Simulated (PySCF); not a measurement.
Match each property card to its molecule.

Structures:
1. `C1[C@H](CCC)[CH2][AlH][CH2]1`
2. `C1=CCc2ccccc2C=C1`
3. `O[SiH](O)[SeH]`
4. `[Cl][Ti]([Cl])([Cl])[Cl]`
5. `C[SiH2][SiH2]Br`

Card P (geometry PBE0-D3(BJ)/def2-SVP):
* Rotational constants A, B, C: 4.095, 0.779, 0.684 GHz
* Static isotropic polarisability (PBE0/def2-SVPD): 111.4 au
* Lowest singlet excitation (TDDFT PBE0/def2-SVPD): 4.60 eV (270 nm, f = 0.000)
* Strongest line among the 10 lowest singlet transitions (TDDFT PBE0/def2-SVPD): S6 at 6.79 eV (183 nm, f = 0.096)
* 13C chemical shifts (computed TMS as zero) by class (GIAO HF/pcSseg-1): 41.2 (1 C), 37.4 (1 C), 33.7 (1 C), 22.2 (1 C), 16.7 (1 C), 12.7 (1 C), 8.0 (1 C) ppm
* HOMO energy (PBE0/def2-SVPD): -7.02 eV

Card Q (geometry PBE0-D3(BJ)/def2-SVP):
* Rotational constants A, B, C: 1.173, 1.170, 1.163 GHz
* Static isotropic polarisability (wB97X-D/def2-SVPD): 92.4 au
* Lowest singlet excitation (TDDFT wB97X-D/def2-SVPD): 4.30 eV (288 nm, f = 0.000 summed over 3 states within 0.01 eV)
* Point group: Td
* HOMO energy (wB97X-D/def2-SVPD): -11.58 eV
* Core binding energies (ΔSCF SCAN, pcX-2 on the ionised atom (unc-x2c-TZVPall on a metal), pcseg-1 elsewhere, spin-free X2C, 2p3/2 from a spin–orbit splitting computed afterwards within the 2p shell): Cl2p3/2 206.2 (×4), Ti2p3/2 464.5, Cl1s 2828.8 (×4) eV

Card R (geometry PBE0-D3(BJ)/def2-SVP):
- Rotational constants A, B, C: 8.597, 0.895, 0.831 GHz
- Static isotropic polarisability (wB97X-D/def2-SVPD): 92.3 au
- Vertical ionisation energy (ΔSCF wB97X-D/def2-SVPD): 9.80 eV
- 13C chemical shifts (computed TMS as zero) by class (GIAO KT3/pcSseg-2): -8.6 (1 C) ppm
- Lowest singlet excitation (TDDFT wB97X-D/def2-SVPD): 5.96 eV (208 nm, f = 0.027)

Card S (geometry PBE0-D3(BJ)/def2-SVP):
* Rotational constants A, B, C: 6.482, 1.922, 1.604 GHz
* Static isotropic polarisability (wB97X-D/def2-SVPD): 62.6 au
* Core binding energies (ΔSCF SCAN, pcX-2 on the ionised atom, pcseg-1 elsewhere, spin-free X2C, 2p3/2 from a spin–orbit splitting computed afterwards within the 2p shell): Si2p3/2 108.2, O1s 538.8 (×2), Si1s 1848.3 eV
* Vertical ionisation energy (ΔSCF wB97X-D/def2-SVPD): 9.59 eV
* Dipole moment (wB97X-D/def2-SVPD): 0.92 D
* Lowest singlet excitation (TDDFT wB97X-D/def2-SVPD): 5.50 eV (226 nm, f = 0.006)
* Lowest triplet excitation (Tamm–Dancoff) (TDA wB97X-D/def2-SVPD): 5.13 eV

Card T (geometry PBE0-D3(BJ)/def2-SVP):
* Rotational constants A, B, C: 2.309, 0.976, 0.733 GHz
* Static isotropic polarisability (PBE0/def2-SVPD): 128.4 au
* Lowest triplet excitation (Tamm–Dancoff) (TDA PBE0/def2-SVPD): 2.86 eV
* Dipole moment (PBE0/def2-SVPD): 0.21 D
* HOMO energy (PBE0/def2-SVPD): -6.28 eV

All species are isolated and taken at one optimised geometry, non-relativistic unless stated. Electronic properties by PySCF. Metal 2p energies of this one-determinant scheme are less reliable than its 1s energies. NMR classes are plain means over equivalent atoms (diastereotopic ones count apart unless rotation or inversion swaps them), as if these changed places fast.

Which card belongs to which structure?

P = 1, Q = 4, R = 5, S = 3, T = 2. What ties each card to its structure:
- 1 (card P), C7H15Al, monoisotopic mass 126.1 u, 8 heavy atoms: 7 C in 7 classes; the least shielded carbon (41.2 ppm) is a chain CH2 carbon; an asymmetric top with C = 0.684 GHz, the lowest such constant on the cards; polarisability 111.4 au for 70 electrons.
- 2 (card T), C11H10, monoisotopic mass 142.1 u, 11 heavy atoms: an asymmetric top with C = 0.733 GHz; polarisability 128.4 au for 76 electrons; dipole 0.21 D.
- 3 (card S), H4O2SeSi, monoisotopic mass 143.9 u, 4 heavy atoms: core lines of O and Si; an asymmetric top with C = 1.604 GHz, the highest such constant on the cards; polarisability 62.6 au for 68 electrons; dipole 0.92 D.
- 4 (card Q), TiCl4, monoisotopic mass 187.8 u, 5 heavy atoms: core lines of Cl and Ti; point group Td; a spherical top (constants that symmetry makes equal differ by optimisation noise) with C = 1.163 GHz; polarisability 92.4 au for 90 electrons.
- 5 (card R), CH7BrSi2, monoisotopic mass 153.9 u, 4 heavy atoms: 1 C in 1 class; an asymmetric top with C = 0.831 GHz; polarisability 92.3 au for 76 electrons.

Run times: 14 timed runs behind this (inputs of 5 to 23 atoms) needed 11 s to 5.3 min of wall time each (median 34 s), on 1 to 2 threads of AMD EPYC or Intel Xeon 6975P-C (where recorded). Among them: HF/pcSseg-1 NMR shielding (23 atoms), 13 s on one thread; TDDFT wB97X-D/def2-SVPD (3 runs, 5 to 11 atoms), 17 to 62 s each on one thread; KT3/pcSseg-2 NMR shielding (11 atoms), 40 s on one thread; PBE0-D3(BJ)/def2-SVP geometry optimisation (5 runs, 5 to 23 atoms), 15 s to 5.3 min each on 1 to 2 threads; TDDFT PBE0/def2-SVPD (2 runs, 21 to 23 atoms), 2.4 to 3.9 min each on 1 to 2 threads. This isn't a like-for-like benchmark. Some hosts were shared, so the times are rough.
